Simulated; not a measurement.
The gradient vanishes at this geometry of C4H6Si, reached from a start meant as silole.

```xyz
11

C     -0.9873     0.7926    -0.3628
C      0.3246     1.1325    -0.2148
Si     0.0664    -1.4215     0.3549
C      1.2548     0.0307     0.2123
C     -1.3885    -0.5835    -0.1027
H     -1.7310     1.5333    -0.6706
H      0.7010     2.1410    -0.3902
H      1.7639     0.2566     1.1658
H      2.0564    -0.1511    -0.5252
H      0.3619    -2.8264     0.7398
H     -2.4220    -0.9042    -0.2067
```
Charge 0, spin multiplicity 1.

### Question
Is this stationary point a minimum or a saddle point for PBE/def2-TZVP, restricted? Give the evidence from the Hessian.

### Answer
First-order saddle, 128i cm⁻¹. Vibrational wavenumbers (cm⁻¹): 128i, 325, 441, 478, 598, 630 (the lowest ones). The lowest imaginary mode moves mainly H10, H9, H8. Stepping along it and relaxing lowers the energy by 0.54 kcal/mol: the bonds are kept (that point against this one: sorted bond angles differing by up to 14°; C–C–Si–H torsions 147/148° against 180°), and the point group is then C1 (minimum). Another start of this set ends 14.4 kcal/mol lower than the final point (the intended structure, SMILES C1=C[SiH2]C=C1; C2v).
